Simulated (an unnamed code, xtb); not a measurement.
One start, two levels: H9NSi3 (intended: SMILES N[SiH2][SiH2][SiH3]), every atom displaced at random, sigma 0.10 A.

```xyz
13

N     -0.3711     2.3315    -1.7138
Si    -0.7292     0.5752    -0.8897
Si     0.9720     0.0013     0.4172
Si     0.4273    -2.0477     1.5809
H     -1.2236     2.4634    -2.0348
H     -0.5161     2.8032    -1.0473
H     -1.9558     0.4245    -0.0582
H     -0.8410    -0.2404    -1.8722
H      2.1401     0.0065    -0.3559
H      0.9850     1.0525     1.5902
H      1.4741    -2.1732     2.1671
H     -0.6998    -2.1939     1.9726
H      0.3380    -3.0032     0.2438
```
Charge 0, spin multiplicity 1.

With GFN2-xTB (xtb 6.7.1) the first stationary point (very flat minimum (lowest mode 9i cm⁻¹; its symmetry is not resolved)) lies 142.4 kcal/mol below the start; the intended bonds are there; point group C1.

What does PBE0/def2-TZVP, restricted as run in the unnamed code give from the same start?

The same connectivity: the first stationary point (minimum) lies 134.5 kcal/mol below the start; the intended bonds are there; point group C1.
Bonds (Å): N1–Si2 1.724, N1–H5 1.008, N1–H6 1.007, Si2–Si3 2.343, Si2–H7 1.497, Si2–H8 1.488, Si3–Si4 2.342, Si3–H9 1.490, Si3–H10 1.493, Si4–H11 1.488, Si4–H12 1.488, Si4–H13 1.488; angles (°): Si2–N1–H5 119.6, Si2–N1–H6 119.8, H5–N1–H6 110.7, N1–Si2–Si3 109.8, N1–Si2–H7 115.5, N1–Si2–H8 107.4, Si3–Si2–H7 107.5, Si3–Si2–H8 110.2, H7–Si2–H8 106.4, Si2–Si3–Si4 111.3, Si2–Si3–H9 110.6, Si2–Si3–H10 109.5, Si4–Si3–H9 109.4, Si4–Si3–H10 108.4 (the first ones only).  Bonds are judged by distance (1.2 times the sum of covalent radii, 1.32 for bridging hydrogen, 1.5 where pieces are held stiffly; atoms across a flat four-ring of two O, N, S or halogen bridges, and doubly bridged s-block atoms, are not joined).
